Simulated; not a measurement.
Species: Es48+. Configuration: [Kr] 4d10 5s2 5p3 (not the ground configuration). Method: scalar-relativistic Kohn-Sham, SCAN, spin-polarised, spherical densities, finite nucleus; open shells are filled with parallel spins first; meta-GGA in the generalised Kohn-Sham scheme; Fermi nuclear charge, rms radius 5.85 fm (estimated from 0.836 A^(1/3) + 0.57 fm); computed with a radial shooting solver on a logarithmic mesh with Libxc functionals.

Normalised radial functions P(r) = r R(r), r in bohr:

```
   r/bohr * 5s up (the largest magnitude, 1.8, reaches the edge; | marks zero)
 0.001267                             |   *
 0.001406                             |   *
  0.00156                             |    *
 0.001731                             |    *
 0.001905                             |    *
 0.002114                             |    *
 0.002346                             |     *
 0.002603                             |     *
 0.002865                             |     *
 0.003179                             |     *
 0.003528                             |     *
 0.003883                             |     *
 0.004309                             |     *
 0.004781                             |     *
 0.005305                             |     *
 0.005839                             |     *
 0.006479                             |     *
  0.00719                             |    *
 0.007914                             |    *
 0.008781                             |   *
 0.009744                             |  *
  0.01081                             | *
   0.0119                             |*
  0.01321                             *
  0.01465                            *|
  0.01626                          *  |
   0.0179                         *   |
  0.01986                        *    |
  0.02204                      *      |
  0.02426                     *       |
  0.02691                    *        |
  0.02986                    *        |
  0.03314                    *        |
  0.03648                    *        |
  0.04047                     *       |
  0.04491                       *     |
  0.04943                         *   |
  0.05485                            *|
  0.06086                             |  *
  0.06753                             |     *
  0.07434                             |        *
  0.08249                             |          *
  0.09153                             |            *
   0.1016                             |           *
   0.1118                             |          *
    0.124                             |      *
   0.1376                             | *
   0.1515                          *  |
   0.1681                    *        |
   0.1865               *             |
    0.207            *                |
   0.2278            *                |
   0.2528               *             |
   0.2805                     *       |
   0.3088                             *
   0.3426                             |        *
   0.3802                             |                 *
   0.4218                             |                       *
   0.4643                             |                          *
   0.5152                             |                          *
   0.5717                             |                       *
   0.6344                             |                  *
   0.6983                             |             *
   0.7748                             |        *
   0.8597                             |    *
   0.9464                             |  *
     1.05                             |*
    1.165                             *
    1.293                             *
    1.423                             *
    1.579                             *
```

5s up: eigenvalue -2117.8 eV, 4 radial nodes at r = 0.0134, 0.0559, 0.143, 0.310 bohr, <r> = 0.480 bohr, 90 % of the charge inside 0.666 bohr.

The run behind this took 0.44 s on one thread (processor not recorded).
